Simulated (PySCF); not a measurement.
In(H)3(OMe2) (C2H9InO), SMILES COC.[InH3] (of its parts, which are bonded in the computed structure), neutral, multiplicity 1.

Coordinates come from a B3LYP-D3(BJ)/def2-SVP optimisation. The structure was generated by enumeration; whether it is a known compound was not checked. The def2 effective core potentials stand for the cores of In; spin–orbit coupling is left out.

Vertical ionisation energy (IE) and electron affinity (EA) in eV. Rows of orbital energies are one-electron estimates. Where ΔSCF, EOM or ADC give a negative EA the extra electron is unbound and the value depends on the basis.

```
level                                              IE     EA
-----------------------------------------------  ----  -----
−ε(HOMO), −ε(LUMO), CAM-B3LYP/def2-TZVP (PySCF)  8.75  -0.38
−ε(HOMO), −ε(LUMO), PBE/def2-TZVP (PySCF)           ?      ?
```

Task: What belongs in the gaps? (The exact figures need the calculation; the answer reports its results.)

Result: 
- −ε(HOMO), −ε(LUMO), PBE/def2-TZVP (PySCF), IE: 6.22
- −ε(HOMO), −ε(LUMO), PBE/def2-TZVP (PySCF), EA: 1.18
